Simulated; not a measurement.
Molecule: C$_{5}$H$_{5}$I, net charge 0, singlet state. 
Geometry from a B3LYP-D3(BJ)/def2-TZVP optimisation:
SMILES: IC1=CC=CC1
```xyz
11

I      1.3205     0.1347     0.0800
C     -0.7513    -0.0123    -0.0640
C     -1.6083     0.9583    -0.4204
C     -2.9665     0.4098    -0.3848
C     -2.9260    -0.8799    -0.0100
C     -1.4988    -1.2801     0.2336
H     -1.3539     1.9721    -0.6893
H     -3.8535     0.9773    -0.6279
H     -3.7653    -1.5484     0.1069
H     -1.1788    -2.1002    -0.4174
H     -1.3298    -1.6169     1.2616
```
Charge 0, spin multiplicity 1.

Basis-set convergence of Hartree-Fock and CCSD(T) correlation energies (hartree) with the program. Valence correlation only, unless marked. Spin-orbit coupling is left out. Frozen are the shells of the preceding noble gas and the d and f shells that filled before the atom's block. In def2 rows, elements after Kr have scalar-relativistic effective core potentials.

The Hartree-Fock reference is unstable (checked in the largest basis), which strains HF and MP2. 

| basis | functions | E(HF) | E(corr, CCSD(T)) |
|---|---|---|---|
| def2-SVPD | 175 | -488.72355 | -0.87171 |
| def2-TZVPPD | 329 | -488.93860 | -1.02803 |
| def2-QZVPPD | 571 | -488.94760 | -1.08803 |

Extrapolating the two largest sets (X = 3 and 4) as X^-3: E(corr) = (64·(-1.08803) - 27·(-1.02803))/37 = -1.1318 Eh, an estimate of the basis-set limit. The largest set recovers 96.1 % of it, the smallest 77.0 %.
